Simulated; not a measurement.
Born–Oppenheimer molecular dynamics of ClH3Sn (5 atoms, charge 0, multiplicity 1). It starts from a relaxed structure.

All numbers below come from an electronic-structure code, RKS B3LYP/def2-SVP.

```yaml
ensemble: NVT, Langevin thermostat
time_step: 2.5 fs
steps_asked: 40
set_temperature: 1000 K
friction: 0.01 /fs
seed: 653213
```

Frames 2.5 fs apart, positions in Å, forces in eV/Å.

Velocities at 25 fs (Å/ps):

```
Sn 1.71 2.07 -2.29
Cl 5.76 0.47 -2.05
H 14.11 -45.73 7.18
H 2.77 -30.02 11.51
H 6.16 0.04 -1.12
```

```xyz
5
Properties=species:S:1:pos:R:3:forces:R:3 time_fs=25 energy_less_start_eV=0.387 T=502
Sn -0.013 0.023 -0.101 -0.64 1.18 0.95
Cl 0.124 0.018 2.427 -0.02 0.27 -1.44
H 1.616 -0.157 -0.633 -0.19 0.06 -0.01
H -0.933 1.498 -0.837 0.95 -1.16 0.79
H -1.044 -1.310 -0.208 -0.10 -0.35 -0.29
5
Properties=species:S:1:pos:R:3:forces:R:3 time_fs=27.5 energy_less_start_eV=0.261 T=756
Sn -0.008 0.029 -0.105 0.11 -0.08 1.29
Cl 0.142 0.017 2.423 -0.04 0.29 -1.44
H 1.645 -0.263 -0.617 -0.57 0.24 0.06
H -0.895 1.390 -0.773 0.51 -0.22 0.33
H -1.040 -1.319 -0.219 -0.01 -0.23 -0.25
5
Properties=species:S:1:pos:R:3:forces:R:3 time_fs=30 energy_less_start_eV=0.373 T=463
Sn -0.001 0.035 -0.109 1.17 -2.53 2.11
Cl 0.159 0.012 2.418 -0.05 0.30 -1.42
H 1.649 -0.346 -0.605 -0.68 0.36 0.07
H -0.828 1.274 -0.687 -0.69 1.77 -0.58
H -1.055 -1.339 -0.243 0.25 0.11 -0.18
5
Properties=species:S:1:pos:R:3:forces:R:3 time_fs=32.5 energy_less_start_eV=0.434 T=338
Sn 0.005 0.038 -0.111 1.06 -3.31 2.23
Cl 0.172 0.006 2.409 -0.05 0.29 -1.38
H 1.622 -0.413 -0.609 -0.51 0.42 0.03
H -0.817 1.270 -0.644 -0.93 2.18 -0.75
H -1.067 -1.360 -0.266 0.43 0.42 -0.13
5
Properties=species:S:1:pos:R:3:forces:R:3 time_fs=35 energy_less_start_eV=0.272 T=454
Sn 0.013 0.039 -0.112 -0.51 -1.56 1.56
Cl 0.182 -0.001 2.399 -0.03 0.28 -1.33
H 1.578 -0.462 -0.621 -0.08 0.42 -0.10
H -0.867 1.386 -0.651 0.25 0.34 -0.03
H -1.059 -1.363 -0.283 0.38 0.52 -0.11
5
Properties=species:S:1:pos:R:3:forces:R:3 time_fs=37.5 energy_less_start_eV=0.327 T=417
Sn 0.019 0.040 -0.113 -1.36 -0.02 1.17
Cl 0.189 -0.010 2.387 -0.02 0.27 -1.26
H 1.544 -0.480 -0.637 0.32 0.36 -0.20
H -0.900 1.520 -0.674 0.96 -0.91 0.41
H -1.032 -1.337 -0.315 0.10 0.30 -0.11
5
Properties=species:S:1:pos:R:3:forces:R:3 time_fs=40 energy_less_start_eV=0.362 T=348
Sn 0.023 0.039 -0.115 -1.13 0.86 1.02
Cl 0.194 -0.021 2.373 -0.02 0.23 -1.20
H 1.534 -0.471 -0.675 0.40 0.35 -0.18
H -0.886 1.589 -0.666 1.08 -1.25 0.50
H -1.005 -1.285 -0.369 -0.33 -0.20 -0.14
5
Properties=species:S:1:pos:R:3:forces:R:3 time_fs=42.5 energy_less_start_eV=0.240 T=498
Sn 0.024 0.036 -0.117 -0.19 0.96 0.97
Cl 0.199 -0.031 2.358 -0.02 0.18 -1.12
H 1.556 -0.446 -0.720 0.08 0.39 0.00
H -0.820 1.562 -0.616 0.81 -0.83 0.34
H -0.997 -1.229 -0.432 -0.68 -0.70 -0.19
5
Properties=species:S:1:pos:R:3:forces:R:3 time_fs=45 energy_less_start_eV=0.121 T=675
Sn 0.025 0.033 -0.119 0.64 -0.46 0.96
Cl 0.200 -0.043 2.340 -0.03 0.11 -1.00
H 1.593 -0.396 -0.755 -0.31 0.37 0.18
H -0.725 1.479 -0.549 0.09 0.46 -0.05
H -1.021 -1.218 -0.510 -0.40 -0.49 -0.09
5
Properties=species:S:1:pos:R:3:forces:R:3 time_fs=47.5 energy_less_start_eV=0.239 T=623
Sn 0.026 0.030 -0.122 1.23 -2.81 0.93
Cl 0.200 -0.053 2.320 -0.04 0.03 -0.85
H 1.625 -0.321 -0.770 -0.52 0.25 0.28
H -0.633 1.410 -0.482 -0.89 2.38 -0.54
H -1.064 -1.239 -0.607 0.22 0.15 0.18
5
Properties=species:S:1:pos:R:3:forces:R:3 time_fs=50 energy_less_start_eV=0.197 T=843
Sn 0.027 0.028 -0.124 0.57 -2.58 0.50
Cl 0.198 -0.065 2.297 -0.05 -0.06 -0.64
H 1.628 -0.212 -0.757 -0.29 0.04 0.16
H -0.593 1.458 -0.429 -0.81 2.05 -0.43
H -1.087 -1.249 -0.706 0.58 0.55 0.40
5
Properties=species:S:1:pos:R:3:forces:R:3 time_fs=52.5 energy_less_start_eV=0.081 T=886
Sn 0.030 0.025 -0.127 -0.85 -0.26 0.07
Cl 0.196 -0.077 2.274 -0.06 -0.15 -0.42
H 1.602 -0.085 -0.733 0.35 -0.15 -0.10
H -0.593 1.604 -0.396 -0.06 -0.07 -0.05
H -1.070 -1.237 -0.788 0.61 0.62 0.50
```

Of the whole run (100 fs, mean temperature of the second half 593 K): The mean temperature of the second half is 41 % below the set value. A step of 2.5 fs is long for free X–H stretches (periods near 10 fs) and can bias their spread and the temperature. A run of 0.1 ps of so small a system gives no equilibrium averages.

Run time: 87 s on 1 thread of Arm Neoverse V1, on a shared host, peak memory 0.11 GiB.
